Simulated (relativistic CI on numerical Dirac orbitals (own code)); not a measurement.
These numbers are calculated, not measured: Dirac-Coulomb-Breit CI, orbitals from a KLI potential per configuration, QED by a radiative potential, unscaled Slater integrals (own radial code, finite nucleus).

Configuration list (outside the closed core [Ne]): 3s, 3p, 3d, 4s, 4p, 4d, 4f, 5s, 5p, 5d, 5f, 5g, 6s, 6p, 6d, 7s, 7p. Levels of other configurations are missing.

At this charge energies of transitions that change n are usually good to better than 1 %, and those within a shell (Δn = 0) to a few per cent.

Outline of the computed level scheme of Rn LXXVI. Lowest level of each configuration: 3s ²S1/2 at 0.00 eV; 3p ²P°1/2 at 204.09 eV; 3d ²D3/2 at 1199.75 eV; 4s ²S1/2 at 4712.85 eV; 4p ²P°1/2 at 4796.65 eV; 4d ²D3/2 at 5197.63 eV; 4f ²F°5/2 at 5313.97 eV; 5s ²S1/2 at 6802.12 eV; 5p ²P°1/2 at 6843.98 eV.

Some strong electric-dipole decays among the lowest 15 levels: 4f ²F°7/2 → 3d ²D5/2 (4.7e+14 s⁻¹); 4f ²F°5/2 → 3d ²D3/2 (4.6e+14 s⁻¹); 4d ²D5/2 → 3p ²P°3/2 (2.3e+14 s⁻¹); 4d ²D3/2 → 3p ²P°1/2 (1.7e+14 s⁻¹); 4p ²P°1/2 → 3s ²S1/2 (1.3e+14 s⁻¹); 4s ²S1/2 → 3p ²P°3/2 (1.1e+14 s⁻¹); 5p ²P°1/2 → 3s ²S1/2 (7.2e+13 s⁻¹); 4p ²P°3/2 → 3s ²S1/2 (6.2e+13 s⁻¹).

Cost: the calculation behind this took 0.7 s (wall time) on one thread (processor not recorded).
